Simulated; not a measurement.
CH9BOSi2 can be A, `B[SiH2]OC[SiH3]`, or B, `COB[SiH2][SiH3]`.

Calculated with an electronic-structure code (gas phase, PBE0-D4/def2-TZVP geometries, no zero-point term in ΔE). CCSD(T)/CBS adds triple-zeta CCSD(T) − MP2 to the extrapolated MP2 energy (def2 sets, frozen cores). Functionals use def2-TZVPP. B3LYP here is the variant with VWN-RPA as its local correlation; programs differ in this. One conformer a species, not always the lowest.

A:

```xyz
14

B    -1.102   -2.448    0.636
Si    0.069   -1.637   -0.776
O     0.707   -0.156   -0.406
C    -0.138    0.949   -0.128
Si    0.929    2.419    0.392
H    -1.481   -3.575    0.491
H    -1.471   -1.873    1.617
H    -0.770   -1.532   -2.014
H     1.239   -2.507   -1.068
H    -0.736    1.217   -1.011
H    -0.852    0.711    0.675
H     1.867    2.778   -0.702
H     1.700    2.077    1.614
H     0.040    3.578    0.679
```

B:

```xyz
14

C    -1.6043   -1.5488   -1.8186
O    -0.9737   -1.1869   -0.6031
B     0.2707   -0.6910   -0.5559
Si    1.0262   -0.1395    1.2358
Si    0.7695    2.1791    1.4669
H    -2.5145   -0.9569   -1.9302
H    -1.8747   -2.6051   -1.7715
H    -0.9431   -1.3737   -2.6714
H     0.8850   -0.5451   -1.5852
H     0.3495   -0.8020    2.3870
H     2.4868   -0.4330    1.3167
H     1.4784    2.8896    0.3669
H     1.3157    2.6648    2.7635
H    -0.6713    2.5485    1.3991
```

(1) Which is lower in electronic energy at CCSD(T)/CBS, and by how much? (Estimate.)

(2) Give E(B) − E(A) in kcal/mol with r2SCAN-D4, B2PLYP, CCSD(T)/def2-TZVPP, PBE0-D4, B3LYP, HF/def2-TZVPP, MP2/def2-TZVPP. (Best estimate.)

Largest T1 diagnostic: 0.015.

Answers

(1) The program gave: B, by 22.7 kcal/mol.

(2) The calculation gave: r2SCAN-D4 -25.4, B2PLYP -23.2, CCSD(T)/def2-TZVPP -23.4, PBE0-D4 -26.8, B3LYP -24.2, HF/def2-TZVPP -17.7, MP2/def2-TZVPP -22.0. None reverses the order clearly.

In def2-TZVPP, CCSD(T) changes the Hartree–Fock value by −5.7 kcal/mol (the triples alone add −1.2 kcal/mol) and MP2 changes it by −4.3 kcal/mol. From PBE to PBE0 (25 % exact exchange), in def2-TZVPP and without D4, E(B) − E(A) moves by +2.0 kcal/mol.

Wall times of runs on species here (14 atoms): PBE0-D4/def2-TZVPP single point (2 runs), 3.9 to 4.1 s each; r2SCAN-D4/def2-TZVPP single point (2 runs), 5.5 to 6 s each; PBE0-D4/def2-TZVP relaxation (2 runs), 29 to 66 s each; CCSD(T)/def2-TZVPP single point (2 runs), 14 to 16 min each. They ran on 4 threads of Arm Neoverse V2. The hosts were shared, so the times are rough. The program was a development build.
